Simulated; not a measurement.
Reactions of CH7BOSi, SMILES `BCO[SiH3]`.

Computed with an electronic-structure code on PBE0-D4/def2-TZVP structures; ΔE is electronic, products minus reactants. CCSD(T)/CBS adds triple-zeta CCSD(T) − MP2 to the extrapolated MP2 energy (def2 sets, frozen cores). This one scheme is used for every species. Double bonds are as drawn, so ΔE can hold a change between cis and trans. Functionals use def2-TZVPP. Triplets are unrestricted, without spin–orbit coupling. def2 core potentials past Kr. For Ge, Sn outer-core shells are correlated without core-valence functions, which leaves a few kJ/mol of doubt a bond. Scalar relativity is left out up to krypton. One conformer a species, not always the lowest. Close contacts that the SMILES don't draw, and that count in the energies: O···B 1.68 Å in `BCO`.

| reaction | CCSD(T)/CBS(def2) (kJ/mol) |
| --- | --- |
| `BCO[SiH3]` → `CB(O)[SiH3]` | ? |
| `BCO[SiH3]` → `BC[SiH2]O` | ? |
| `BCO[SiH3]` + `[NH2][SnH3]` → `[SiH3][NH][SnH3]` + `BCO` | 26 |
| `BCO[SiH3]` → `BO[SiH2]C` | -245 |
| `BCO[SiH3]` + `C/C=C/O` → `B/C(O)=C/C` + `CO[SiH3]` | ? |
| `BCO[SiH3]` + `BNCC` → `BN(B)CC` + `CO[SiH3]` | -101 |
| `BCO[SiH3]` → `BC(O)[SiH3]` | 87 |
| `BCO[SiH3]` + `C=C(N)[O][GeH3]` → `BC(=C)[O][GeH3]` + `NCO[SiH3]` | -13 |
| `BCO[SiH3]` → `BO[SiH3]` + `[CH2]` (triplet) | 241 |
| `BCO[SiH3]` + `[BH2][AlH][OH]` → `B[O][AlH][BH2]` + `CO[SiH3]` | -141 |

(1) Fill in the missing values. (Best estimate.)

Largest T1 diagnostic: 0.014, for `B[O][AlH][BH2]`.

Answers

(1) Computed: `BCO[SiH3]` → `CB(O)[SiH3]`: -142.7 kJ/mol; `BCO[SiH3]` → `BC[SiH2]O`: -122.0 kJ/mol; `BCO[SiH3]` + `C/C=C/O` → `B/C(O)=C/C` + `CO[SiH3]`: -39.8 kJ/mol.

Wall times of runs on species here (3 to 14 atoms): PBE0-D4/def2-TZVPP single point (20 runs), 0.5 to 4.9 s each; PBE0-D4/def2-TZVP relaxation (20 runs), 2.4 s to 1.9 min each; PBE0-D4/def2-TZVP vibrational analysis (17 runs), 1.9 s to 3.2 min each; CCSD(T)/def2-TZVPP single point (20 runs), 1 s to 7.9 min each. They ran on 2 to 4 threads of various AMD EPYC, Arm Neoverse and Intel Xeon processors (where recorded). Some hosts were shared with other jobs. The program was a development build.
